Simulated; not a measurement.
The numbers below are computed, except where a source is named.
Species: Ru10+. Configuration: [Ar] 3d10 4s2 4p4 (the NIST ground configuration).

Level of theory: Dirac Kohn-Sham, relativistic LDA (MacDonald-Vosko exchange, VWN5 correlation), spin-unpolarised, spherical densities, finite nucleus; open shells fill j = l - 1/2 first; Fermi nuclear charge, rms radius 4.4809 fm (a radial shooting solver on a logarithmic mesh with Libxc functionals).

Energy parts (hartree):
| part | energy |
|---|---|
| total | -4491.32929 |
| kinetic | 4663.32151 |
| electron-nucleus | -10624.05348 |
| Hartree | 1586.40549 |
| exchange-correlation | -117.00281 |

Orbitals (lengths in bohr, moments of r in powers of bohr; <r^-3> diverges for s and p1/2):
orbital  occ.  eigenvalue (hartree)      <r^4>  <r^-3>     <r^2>  <1/r>
1s1/2       2             -808.4776  5.988e-06       -  0.001520  45.71
2s1/2       2             -122.4796   0.001085       -   0.02508  10.47
2p1/2       2             -113.8967  0.0007119       -   0.01882  10.45
2p3/2       4             -109.1239  0.0008054    2787   0.02017  9.905
3s1/2       2             -27.22243    0.05285       -    0.1854  3.629
3p1/2       2             -23.86944    0.05311       -    0.1812  3.537
3p3/2       4             -23.05025    0.05866   485.3    0.1907  3.404
3d3/2       4             -17.07914    0.05548   73.11    0.1715  3.237
3d5/2       6             -16.91753    0.05725   69.38    0.1745  3.203
4s1/2       2              -9.03762      1.410       -    0.9938  1.478
4p1/2       2              -7.92738      1.722       -     1.089  1.395
4p3/2       2              -7.76036      1.855   99.82     1.132  1.360

The highest occupied level is 4p3/2 at -211.17 eV. Summed over all electrons, <r^2> = 9.830 bohr^2, which gives a Langevin (diamagnetic) susceptibility term of -7.79 x 10^-6 cm^3/mol.

Cost: the calculation behind this took 0.1 s of wall time on one thread (processor not recorded).
